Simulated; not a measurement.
The xenon ion Xe12+, 42 electrons, occupied as [Ar] 3d9 4s2 4p6 4d7 (not the ground configuration). Calculated with a radial shooting solver on a logarithmic mesh with Libxc functionals: scalar-relativistic Kohn-Sham, BLYP, spin-polarised, spherical densities, finite nucleus; open shells are filled with parallel spins first (spin-orbit coupling, left out, can overturn this in heavy ions); Fermi nuclear charge, rms radius 4.7859 fm.

Normalised radial functions P(r) = r R(r), r in bohr:

| r | 4s down | 4d up |
|---|---|---|
| 0.002236 | 0.1398 | 0.0000 |
| 0.002865 | 0.1691 | 0.0001 |
| 0.003701 | 0.2034 | 0.0002 |
| 0.004743 | 0.2395 | 0.0003 |
| 0.006078 | 0.2765 | 0.0006 |
| 0.007851 | 0.3115 | 0.0012 |
| 0.01006 | 0.3362 | 0.0025 |
| 0.013 | 0.3426 | 0.0049 |
| 0.01665 | 0.3184 | 0.0095 |
| 0.02134 | 0.2512 | 0.0182 |
| 0.02757 | 0.1256 | 0.0348 |
| 0.03533 | -0.0514 | 0.0633 |
| 0.04563 | -0.2701 | 0.1134 |
| 0.05848 | -0.4646 | 0.1908 |
| 0.07494 | -0.5582 | 0.3035 |
| 0.0968 | -0.4522 | 0.4541 |
| 0.124 | -0.1112 | 0.6094 |
| 0.1602 | 0.3943 | 0.7205 |
| 0.2053 | 0.7811 | 0.6941 |
| 0.2631 | 0.7596 | 0.4534 |
| 0.3399 | 0.1745 | -0.0352 |
| 0.4356 | -0.6883 | -0.6279 |
| 0.5626 | -1.3411 | -1.1254 |
| 0.721 | -1.3762 | -1.2753 |
| 0.9239 | -0.9346 | -1.0561 |
| 1.193 | -0.4119 | -0.6290 |
| 1.529 | -0.1179 | -0.2667 |
| 1.976 | -0.0184 | -0.0705 |
| 2.532 | -0.0015 | -0.0110 |

4s down: eigenvalue -421.20 eV, 3 radial nodes at r = 0.0331, 0.132, 0.358 bohr, <r> = 0.686 bohr, 90 % of the charge inside 0.982 bohr. 4d up: eigenvalue -279.39 eV, 1 radial node at r = 0.335 bohr, <r> = 0.772 bohr, 90 % of the charge inside 1.14 bohr.

The run behind this took 0.25 s (wall time) on one thread (processor not recorded).
